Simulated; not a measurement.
At XIII, 73 electrons, occupied as [Kr] 4d10 4f14 5s2 5p5.75 5d5.25 (fractional occupations, a model configuration).

Calculated with a radial shooting solver on a logarithmic mesh with Libxc functionals: Dirac Kohn-Sham, AM05, spin-unpolarised, spherical densities, point nucleus; open shells fill j = l - 1/2 first.

Energy parts (eV):
part                       energy
total                  -622393.62
kinetic                 735191.72
electron-nucleus      -1569051.06
Hartree                 222250.81
exchange-correlation    -10785.08

Orbitals (lengths in bohr, moments of r in powers of bohr; <r^-3> diverges for s and p1/2; r(max) is where P^2 peaks):
orbital	occ.	eigenvalue (eV)	r(max)	<r^-3>	<r>	<r^2>
1s1/2	2	-95903.74	0.009295	-	0.01528	0.0003252
2s1/2	2	-17545.73	0.05456	-	0.06358	0.004854
2p1/2	2	-16881.13	0.03965	-	0.05197	0.003397
2p3/2	4	-14283.30	0.04772	26550	0.06127	0.004573
3s1/2	2	-4438.668	0.1536	-	0.1653	0.03142
3p1/2	2	-4138.124	0.1428	-	0.1560	0.02845
3p3/2	4	-3552.296	0.1590	6365	0.1729	0.03471
3d3/2	4	-3063.675	0.1230	1123	0.1498	0.02632
3d5/2	6	-2940.385	0.1274	901.8	0.1548	0.02801
4s1/2	2	-1203.252	0.3438	-	0.3629	0.1488
4p1/2	2	-1071.501	0.3407	-	0.3629	0.1500
4p3/2	4	-924.5906	0.3732	1606	0.3979	0.1799
4d3/2	4	-711.1523	0.3628	260.5	0.3991	0.1838
4d5/2	6	-683.6873	0.3725	204.0	0.4100	0.1937
4f5/2	6	-405.0203	0.3241	47.12	0.4115	0.2003
4f7/2	8	-398.4322	0.3285	44.52	0.4171	0.2057
5s1/2	2	-385.3356	0.7295	-	0.7703	0.6622
5p1/2	2	-336.6648	0.7564	-	0.8060	0.7274
5p3/2	3.75	-303.6035	0.8247	364.4	0.8762	0.8584
5d3/2	4	-230.5636	0.9032	50.02	0.9780	1.076
5d5/2	1.25	-225.3277	0.9247	39.35	0.9997	1.124
6s1/2	0	-176.0876	1.450	-	1.478	2.422
6p1/2	0	-157.8195	1.540	-	1.571	2.740
6p3/2	0	-147.5788	1.652	115.8	1.675	3.115

The highest occupied level is 5d5/2 at -225.33 eV. Summed over all electrons, <r^2> = 18.34 bohr^2, which gives a Langevin (diamagnetic) susceptibility term of -14.5 x 10^-6 cm^3/mol. The density falls to 0.001 e/bohr^3 at r = 2.20 bohr.

Time and hardware: the run behind this took 0.2 s of wall time on one thread (processor not recorded).
